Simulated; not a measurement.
All-electron atom: Rf4+ in [Rn] 5f14.

Calculated with a radial shooting solver on a logarithmic mesh with Libxc functionals: Dirac Kohn-Sham, RPBE, spin-unpolarised, spherical densities, finite nucleus; Fermi nuclear charge, rms radius 5.95 fm (estimated from 0.836 A^(1/3) + 0.57 fm).

Energy parts (Ry):
part                        energy
total                  -77422.4595
kinetic                102709.7539
electron-nucleus      -206935.7460
Hartree                 28014.8780
exchange-correlation    -1211.3454

Orbitals (lengths in bohr, moments of r in powers of bohr; r(max) is where P^2 peaks):
| orbital | occ. | eigenvalue (Ry) | <r^2> | <r^4> | r(max) |
|---|---|---|---|---|---|
| 1s1/2 | 2 | -11551.36 | 0.0001814 | 9.893e-08 | 0.006356 |
| 2s1/2 | 2 | -2268.515 | 0.002612 | 0.00001250 | 0.03977 |
| 2p1/2 | 2 | -2201.529 | 0.001736 | 6.793e-06 | 0.02713 |
| 2p3/2 | 4 | -1672.984 | 0.002888 | 0.00001646 | 0.03777 |
| 3s1/2 | 2 | -596.2862 | 0.01705 | 0.0004450 | 0.1133 |
| 3p1/2 | 2 | -564.5295 | 0.01506 | 0.0003663 | 0.1039 |
| 3p3/2 | 4 | -438.9211 | 0.02105 | 0.0006947 | 0.1247 |
| 3d3/2 | 4 | -389.1671 | 0.01555 | 0.0004255 | 0.09487 |
| 3d5/2 | 6 | -365.8334 | 0.01710 | 0.0005051 | 0.1002 |
| 4s1/2 | 2 | -164.5033 | 0.07725 | 0.008537 | 0.2510 |
| 4p1/2 | 2 | -149.4348 | 0.07571 | 0.008390 | 0.2457 |
| 4p3/2 | 4 | -114.7436 | 0.1007 | 0.01468 | 0.2845 |
| 4d3/2 | 4 | -91.10705 | 0.09709 | 0.01438 | 0.2708 |
| 4d5/2 | 6 | -85.10371 | 0.1045 | 0.01659 | 0.2813 |
| 4f5/2 | 6 | -53.96717 | 0.09256 | 0.01469 | 0.2329 |
| 4f7/2 | 8 | -52.26142 | 0.09592 | 0.01571 | 0.2374 |
| 5s1/2 | 2 | -41.07208 | 0.3098 | 0.1338 | 0.5066 |
| 5p1/2 | 2 | -34.66842 | 0.3269 | 0.1514 | 0.5147 |
| 5p3/2 | 4 | -25.38424 | 0.4351 | 0.2688 | 0.5906 |
| 5d3/2 | 4 | -16.03816 | 0.5148 | 0.3954 | 0.6197 |
| 5d5/2 | 6 | -14.68243 | 0.5578 | 0.4656 | 0.6428 |
| 5f5/2 | 6 | -4.21746 | 1.008 | 1.927 | 0.7351 |
| 5f7/2 | 8 | -3.99607 | 1.070 | 2.193 | 0.7507 |
| 6s1/2 | 2 | -8.46260 | 1.449 | 2.992 | 1.049 |
| 6p1/2 | 2 | -6.45282 | 1.744 | 4.445 | 1.124 |
| 6p3/2 | 4 | -4.89640 | 2.489 | 9.086 | 1.333 |

The highest occupied level is 5f7/2 at -54.369 eV. For comparison, the ionisation energy in NIST's Atomic Spectra Database is 64 eV (theoretical). In exact Kohn-Sham theory the highest level is minus the ionisation energy, but local and semilocal functionals leave it too shallow, through self-interaction and a potential that decays too fast; potentials with the right tail come closer. Summed over all electrons, <r^2> = 42.75 bohr^2, which gives a Langevin (diamagnetic) susceptibility term of -33.9 x 10^-6 cm^3/mol. The electron density at the nucleus is 1.72e+07 e/bohr^3.

Run time: the run behind this took 0.19 s of wall time on one thread (processor not recorded).
